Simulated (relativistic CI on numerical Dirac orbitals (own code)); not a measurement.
# Rf⁶²⁺: computed level list

Computed by Dirac-Coulomb-Breit CI, separate exchange-only KLI orbitals for each configuration, model QED, unscaled Slater integrals (own radial code, finite nucleus).

Configurations in the expansion (outside the closed core [Ar] 3d10): 4s²4p⁶4d⁶, 4s²4p⁶4d⁵4f, 4s²4p⁵4d⁷, 4s²4p⁴4d⁸, 4s4p⁶4d⁷, 4s4p⁶4d⁶4f, 4p⁶4d⁸, 4s²4p⁶4d⁵5s, 4s4p⁵4d⁸, 4s²4p⁶4d⁵5d, 4s²4p⁴4d⁷5s, 4s²4p⁶4d⁴5s², 4s²4p⁶4d⁵6s, 4s4p⁶4d⁶5s, 4p⁶4d⁷5s, 4s4p⁶4d⁵5s². Levels of other configurations are missing.

The lowest level is 4s²4p⁶4d⁶ ³F4, with 43 % of that term; Hund's rules for 4s²4p⁶4d⁶ give ⁵D with J = 4, of which the calculation keeps J, while another term leads.

```csv
No.,Configuration,Term,J,E (10³ cm⁻¹),%,Next component (%),Landé g,Lifetime (s)
1,4s²4p⁶4d⁶,³F,4,0.0,43,24 ⁵D,1.210,
2,4s²4p⁶4d⁶,³P,2,39.3,36,23 ³D,1.223,7.24e+01
3,4s²4p⁶4d⁶,³P,0,141.1,59,31 ¹S,,1.61e-01
4,4s²4p⁶4d⁶,⁵D,3,821.6,53,30 ³F,1.302,7.32e-08
5,4s²4p⁶4d⁶,⁵D,4,825.5,47,23 ³H,1.186,8.48e-08
6,4s²4p⁶4d⁶,⁵D,1,845.3,40,32 ³P,1.211,6.29e-08
7,4s²4p⁶4d⁶,³G,5,871.7,63,37 ³H,1.128,3.86e-07
8,4s²4p⁶4d⁶,³H,6,875.6,63,37 ¹I,1.094,4.00e-04
9,4s²4p⁶4d⁶,³F,2,903.3,46,28 ³P,1.011,1.35e-07
10,4s²4p⁶4d⁶,³D,3,914.3,35,24 ³G,1.074,2.38e-07
11,4s²4p⁶4d⁶,³P,0,953.8,53,41 ¹S,,1.09e-05
12,4s²4p⁶4d⁶,³P,1,986.4,75,21 ³D,1.283,1.72e-07
13,4s²4p⁶4d⁶,¹G,4,990.0,50,25 ³F,1.051,6.66e-06
14,4s²4p⁶4d⁶,³F,3,995.0,58,37 ¹F,1.053,3.90e-07
15,4s²4p⁶4d⁶,¹D,2,995.3,30,25 ³P,1.115,1.20e-06
16,4s²4p⁶4d⁶,⁵D,2,1669.3,66,20 ³P,1.412,3.73e-08
17,4s²4p⁶4d⁶,⁵D,0,1680.5,67,30 ¹S,,3.31e-08
18,4s²4p⁶4d⁶,³H,4,1703.0,42,33 ³F,1.107,4.88e-08
19,4s²4p⁶4d⁶,⁵D,3,1714.5,38,18 ³G,1.201,5.05e-08
20,4s²4p⁶4d⁶,³H,5,1730.0,63,37 ³G,1.085,8.06e-08
21,4s²4p⁶4d⁶,¹I,6,1750.9,63,37 ³H,1.051,1.44e-07
22,4s²4p⁶4d⁶,³F,3,1763.0,44,34 ³G,0.993,7.26e-08
23,4s²4p⁶4d⁶,³D,1,1763.7,51,37 ³P,0.976,5.91e-08
24,4s²4p⁶4d⁶,¹G,4,1782.9,47,40 ³G,1.038,1.04e-07
25,4s²4p⁶4d⁶,³F,2,1787.1,35,31 ³P,1.051,9.00e-08
26,4s²4p⁶4d⁶,³F,2,1847.1,63,22 ³P,0.905,5.84e-08
27,4s²4p⁶4d⁶,³F,4,1877.6,62,34 ¹G,1.153,9.72e-08
28,4s²4p⁶4d⁶,¹D,2,1958.4,71,13 ³P,1.039,1.16e-07
29,4s²4p⁶4d⁶,¹S,0,2051.3,76,23 ³P,,9.30e-08
30,4s²4p⁶4d⁶,³P,1,2553.5,56,44 ⁵D,1.491,2.52e-08
31,4s²4p⁶4d⁶,¹G,4,2623.2,32,25 ³F,1.032,3.82e-08
32,4s²4p⁶4d⁶,³P,2,2648.8,26,25 ¹D,1.161,3.89e-08
33,4s²4p⁶4d⁵4f,³H°,4,2659.3,21,20 ³G°,1.024,8.28e-11
34,4s²4p⁶4d⁶,³F,3,2662.3,35,22 ¹F,1.065,4.01e-08
35,4s²4p⁶4d⁵4f,³G°,3,2677.7,20,20 ³F°,1.046,8.41e-11
36,4s²4p⁶4d⁵4f,³F°,2,2698.7,25,18 ³D°,1.010,4.78e-10
37,4s²4p⁶4d⁵4f,³H°,5,2728.3,19,18 ³I°,1.049,7.91e-09
38,4s²4p⁶4d⁵4f,³D°,1,2741.4,25,23 ⁵D°,1.074,5.91e-11
39,4s²4p⁶4d⁵4f,³P°,0,2755.1,46,38 ⁵D°,,8.57e-09
40,4s²4p⁶4d⁵4f,³F°,4,2965.4,26,17 ³G°,1.174,1.44e-11
41,4s²4p⁶4d⁵4f,³H°,6,2983.9,29,25 ⁵G°,1.182,1.44e-09
42,4s²4p⁶4d⁵4f,³D°,2,3004.9,20,15 ³P°,1.193,1.29e-11
43,4s²4p⁶4d⁵4f,³G°,5,3038.8,19,12 4s²4p⁵4d⁷ ³G°,1.163,3.29e-12
44,4s²4p⁶4d⁵4f,³D°,3,3057.9,16,16 ³F°,1.166,4.56e-12
45,4s²4p⁵4d⁷,⁵G°,6,3131.3,54,36 ³H°,1.238,3.47e-11
46,4s²4p⁶4d⁵4f,³D°,1,3166.7,28,22 ³P°,1.043,3.34e-12
47,4s²4p⁵4d⁷,³P°,0,3167.3,59,33 ¹S°,,3.20e-11
48,4s²4p⁵4d⁷,³G°,5,3201.7,31,23 ⁵F°,1.186,1.69e-12
49,4s²4p⁵4d⁷,³D°,3,3203.0,39,13 ³F°,1.200,2.86e-12
50,4s²4p⁵4d⁷,³F°,4,3266.3,49,21 ⁵D°,1.252,5.33e-12
51,4s²4p⁵4d⁷,³P°,2,3268.5,31,25 ¹D°,1.245,6.77e-12
52,4s²4p⁵4d⁷,³F°,4,3295.3,33,15 ⁵D°,1.197,2.05e-12
53,4s²4p⁵4d⁷,³P°,2,3302.9,25,17 ¹D°,1.205,1.64e-12
54,4s²4p⁵4d⁷,³D°,3,3317.6,27,11 4s²4p⁶4d⁵4f ³D°,1.246,1.51e-12
55,4s²4p⁵4d⁷,³D°,3,3354.3,45,12 ¹F°,1.214,3.62e-12
56,4s²4p⁵4d⁷,³P°,1,3356.1,20,14 ¹P°,1.303,1.81e-12
57,4s²4p⁵4d⁷,¹P°,1,3430.6,24,22 ³D°,1.007,2.17e-12
58,4s²4p⁶4d⁵4f,³H°,4,3456.9,21,20 ⁵I°,1.045,1.31e-10
59,4s²4p⁶4d⁵4f,³G°,3,3465.2,21,18 ⁵F°,1.048,4.14e-11
60,4s²4p⁶4d⁶,³P,0,3472.7,62,21 ¹S,,2.15e-08
61,4s²4p⁶4d⁵4f,⁷F°,2,3477.2,23,21 ³F°,1.031,3.64e-11
62,4s²4p⁶4d⁵4f,³D°,1,3489.9,25,23 ⁷F°,0.936,9.52e-12
63,4s²4p⁶4d⁵4f,⁵D°,0,3490.8,30,28 ⁷F°,,7.54e-11
64,4s²4p⁶4d⁵4f,³H°,5,3492.3,23,22 ⁵I°,1.002,9.80e-11
65,4s²4p⁶4d⁵4f,³I°,6,3492.9,29,29 ³K°,0.992,1.55e-10
66,4s²4p⁶4d⁵4f,³I°,5,3503.6,19,18 ³G°,1.078,2.00e-10
67,4s²4p⁶4d⁵4f,⁵H°,3,3508.9,22,21 ⁵G°,0.936,1.87e-11
68,4s²4p⁶4d⁵4f,³G°,4,3515.0,21,19 ⁵H°,1.068,5.03e-11
69,4s²4p⁶4d⁵4f,⁵G°,2,3516.7,45,18 ³F°,0.752,2.01e-10
70,4s²4p⁶4d⁵4f,³K°,7,3520.6,31,21 ³L°,1.025,7.69e-10
```

Energies count from the lowest computed level; ° marks odd parity; lifetimes are radiative, by E1, M1, E2, M2 decay to levels of this space only.

The mean weight of the leading LS term, summed over parents, in these 70 levels is 40 %, and that of the leading jj configuration (from the same eigenvectors) 94 %, so jj coupling describes them better and the LS labels are nominal.

At this charge energies of transitions that change n are usually good to better than 1 %, and those within a shell (Δn = 0) to a few per cent.

LS names give the leading component of a level, which can be under half, so a name can repeat, a term be missing and a line seem to break the LS rules.

The run behind this needed 3 s (wall time) on one thread (processor not recorded).
